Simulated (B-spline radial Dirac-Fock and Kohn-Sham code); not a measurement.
**Scattering functions of Rf¹⁰³⁺**

System: the Rf¹⁰³⁺ ion, 1s1 (predicted ground configuration).

Model: Dirac-Fock orbitals of the configuration average with a finite nucleus. Program: a radial atomic solver. f₀ is the Fourier transform of the spherical electron density, S the Waller-Hartree incoherent function, and s = sin θ/λ.

```tsv
s (Å⁻¹)	f₀	S
0	1.000	0.000
0.07	1.000	0.000
0.09	1.000	0.000
0.1	1.000	0.000
0.13	1.000	0.000
0.15	1.000	0.000
0.19	1.000	0.000
0.23	1.000	0.000
0.28	1.000	0.000
0.34	1.000	0.000
0.42	1.000	0.000
0.51	1.000	0.001
0.63	0.999	0.001
0.76	0.999	0.002
0.93	0.999	0.002
1.14	0.998	0.003
1.39	0.997	0.005
1.7	0.996	0.008
2.07	0.994	0.011
2.53	0.992	0.017
3.08	0.988	0.024
3.76	0.982	0.036
4.6	0.973	0.053
```

f₀ starts at the number of electrons, 1. The sum of ⟨r²⟩ over the electrons is 0.0001773 bohr².

Values without a named source are computed, but for edge energies of neutral atoms, which are taken from tables.
